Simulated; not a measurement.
Which is lower?

The two ends of one reaction step of C2H8SZn, singlet (PBE0-D4/def2-TZVP).

A:

```json
{"atom": "Zn1", "x (Å)": "-1.0203", "y (Å)": "-0.4717", "z (Å)": "-1.1295"}
{"atom": "C2", "x (Å)": "0.9529", "y (Å)": "1.3077", "z (Å)": "1.1326"}
{"atom": "C3", "x (Å)": "-0.4552", "y (Å)": "-2.1119", "z (Å)": "-0.2735"}
{"atom": "H4", "x (Å)": "0.0548", "y (Å)": "1.8528", "z (Å)": "0.8414"}
{"atom": "S5", "x (Å)": "-1.7055", "y (Å)": "1.3412", "z (Å)": "-2.1249"}
{"atom": "H6", "x (Å)": "1.5818", "y (Å)": "1.1348", "z (Å)": "0.2585"}
{"atom": "H7", "x (Å)": "1.5097", "y (Å)": "1.8964", "z (Å)": "1.8611"}
{"atom": "H8", "x (Å)": "0.6761", "y (Å)": "0.3522", "z (Å)": "1.5781"}
{"atom": "H9", "x (Å)": "-0.9736", "y (Å)": "-2.2486", "z (Å)": "0.6779"}
{"atom": "H10", "x (Å)": "-0.6661", "y (Å)": "-2.9744", "z (Å)": "-0.9089"}
{"atom": "H11", "x (Å)": "0.6192", "y (Å)": "-2.0843", "z (Å)": "-0.0783"}
{"atom": "H12", "x (Å)": "-0.5737", "y (Å)": "2.0060", "z (Å)": "-1.8345"}
```

B:

Zn1  (0.259, -0.429, 0.476)
C2  (1.160, 1.000, 1.454)
C3  (-0.481, -2.025, -0.371)
H4  (-0.409, 2.320, -1.394)
S5  (-1.424, 1.474, -1.162)
H6  (1.763, 1.616, 0.781)
H7  (0.433, 1.658, 1.940)
H8  (1.826, 0.612, 2.229)
H9  (-1.571, -2.041, -0.283)
H10  (-0.236, -2.052, -1.437)
H11  (-0.098, -2.945, 0.079)
H12  (-1.223, 0.812, -2.312)
(Å)

Program: an electronic-structure code. Basis: def2-TZVPP. Cores are frozen in the correlated methods. The 3s and 3p shells of Cu and Zn are frozen; filled d shells are correlated. B3LYP uses VWN-RPA correlation.

Question: Which structure is lower at CCSD(T), and by how much? (To be estimated.)

Answer: The calculation gives: A, by 1.157 eV (electronic energy, against the other). By their contacts, A is a complex of CH₄SZn ([CH3][Zn][SH]) + CH₄ and B is a complex of C₂H₆Zn ([CH3][Zn][CH3]) + H₂S.

All methods give the same order:

```
      method  E(B) − E(A) (eV)
       SPW92             1.038
      PBE-D4             1.146
     BLYP-D4             1.160
   r2SCAN-D4             1.201
      B97M-V             1.240
     PBE0-D4             1.194
    B3LYP-D4             1.198
  r2SCAN0-D4             1.231
    BHLYP-D4             1.258
CAM-B3LYP-D4             1.182
     wB97X-V             1.183
     wB97M-V             1.160
      B2PLYP             1.214
    PBE-QIDH             1.212
  RPA on PBE             1.094
          HF             1.427
         MP2             1.164
        CCSD             1.183
     CCSD(T)             1.157
```

The T1 diagnostic stays at or below 0.013.

Labels in which every atom is bracketed show which atoms are joined, not bond orders.

For scale, one of the runs: CCSD(T)/def2-TZVPP, 280 basis functions, launched by `dft run in.yaml --threads 8 --pin off --events-out ev --progress --plain --max-ram 19148MiB`. Time: 2.4 min of wall clock on 8 CPU threads of an Arm Neoverse V2; the host was shared. Peak host memory: 7.7 GiB.
